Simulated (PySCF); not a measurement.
Isomers of C6H13OP.

All values: PBE0/pcSseg-1 (PySCF) at PBE0-D3(BJ)/def2-SVP geometries, gas phase, one conformer each.

(1) Rank by the highest IAO charge on any atom, lowest value first.
A. `[CH2:1]=[CH:2][P@@:3]([CH3:4])(=[O:5])[CH:6]([CH3:7])[CH3:8]` with C1–C2–P3–C4 -124°, C2–P3–C6–C7 -66°
B. `[CH3:1][C@@H:2]1[CH2:3][CH2:4][P@@H:5](=[O:6])[C@@H:7]1[CH3:8]` with C1–C2–C3–C4 -177°, C2–C3–C4–P5 33°, C3–C4–P5–O6 -133°, C4–P5–C7–C8 105°
C. `[CH3:1][C:2]([CH3:3])=[P:4][CH2:5][CH2:6][CH2:7][OH:8]` with C2–P4–C5–C6 82°, P4–C5–C6–C7 70°, C5–C6–C7–O8 -55°, C6–C7–O8–H -53°
D. `[CH3:1][CH:2]([CH3:3])[P@@:4]1(=[O:5])[CH2:6][C@H:7]1[CH3:8]` with C1–C2–P4–O5 63°

(2) Rank by HOMO–LUMO gap, highest first.
A. `[CH3:1][C:2]([CH3:3])=[P:4][CH2:5][CH2:6][CH2:7][OH:8]` with C2–P4–C5–C6 82°, P4–C5–C6–C7 70°, C5–C6–C7–O8 -55°, C6–C7–O8–H -53°
B. `[CH2:1]=[CH:2][P@@:3]([CH3:4])(=[O:5])[CH:6]([CH3:7])[CH3:8]` with C1–C2–P3–C4 -124°, C2–P3–C6–C7 -66°
C. `[CH3:1][C@@H:2]1[CH2:3][CH2:4][P@@H:5](=[O:6])[C@@H:7]1[CH3:8]` with C1–C2–C3–C4 -177°, C2–C3–C4–P5 33°, C3–C4–P5–O6 -133°, C4–P5–C7–C8 105°
D. `[CH3:1][CH:2]([CH3:3])[P@@:4]1(=[O:5])[CH2:6][C@H:7]1[CH3:8]` with C1–C2–P4–O5 63°

Results:

(1) C (+0.344 e), B (+1.361 e), D (+1.437 e), A (+1.506 e).

(2) C (8.13 eV), D (7.71 eV), B (6.77 eV), A (5.39 eV).

All values together:

```json
{"SMILES": "CC(C)[P@@]1(=O)C[C@H]1C", "μ (D)": "4.14", "HOMO (eV)": "-6.85", "LUMO (eV)": "0.86", "lowest IAO charge (e)": "-0.889 (O)", "highest IAO charge (e)": "+1.437 (P)", "lowest Hirshfeld charge (e)": "-0.398 (O)", "highest Hirshfeld charge (e)": "+0.400 (P)"}
{"SMILES": "C=C[P@@](C)(=O)C(C)C", "μ (D)": "3.82", "HOMO (eV)": "-7.33", "LUMO (eV)": "-0.57", "lowest IAO charge (e)": "-0.932 (O)", "highest IAO charge (e)": "+1.506 (P)", "lowest Hirshfeld charge (e)": "-0.404 (O)", "highest Hirshfeld charge (e)": "+0.428 (P)"}
{"SMILES": "CC(C)=PCCCO", "μ (D)": "3.14", "HOMO (eV)": "-6.42", "LUMO (eV)": "-1.03", "lowest IAO charge (e)": "-0.536 (O)", "highest IAO charge (e)": "+0.344 (H)", "lowest Hirshfeld charge (e)": "-0.218 (O)", "highest Hirshfeld charge (e)": "+0.149 (H)"}
{"SMILES": "C[C@@H]1CC[P@@H](=O)[C@@H]1C", "μ (D)": "4.44", "HOMO (eV)": "-7.32", "LUMO (eV)": "0.81", "lowest IAO charge (e)": "-0.900 (O)", "highest IAO charge (e)": "+1.361 (P)", "lowest Hirshfeld charge (e)": "-0.413 (O)", "highest Hirshfeld charge (e)": "+0.404 (P)"}
```

Conformers: `[CH3:1][CH:2]([CH3:3])[P@@:4]1(=[O:5])[CH2:6][C@H:7]1[CH3:8]` with C1–C2–P4–O5 63°; `[CH2:1]=[CH:2][P@@:3]([CH3:4])(=[O:5])[CH:6]([CH3:7])[CH3:8]` with C1–C2–P3–C4 -124°, C2–P3–C6–C7 -66°; `[CH3:1][C:2]([CH3:3])=[P:4][CH2:5][CH2:6][CH2:7][OH:8]` with C2–P4–C5–C6 82°, P4–C5–C6–C7 70°, C5–C6–C7–O8 -55°, C6–C7–O8–H -53°; `[CH3:1][C@@H:2]1[CH2:3][CH2:4][P@@H:5](=[O:6])[C@@H:7]1[CH3:8]` with C1–C2–C3–C4 -177°, C2–C3–C4–P5 33°, C3–C4–P5–O6 -133°, C4–P5–C7–C8 105°.

Run times: 4 timed runs behind this (PBE0/pcSseg-1 NMR shielding; inputs of 21 atoms) took 36 to 65 s of wall time each, on one thread of various Arm Neoverse and Intel Xeon processors. The hosts were shared with other jobs.
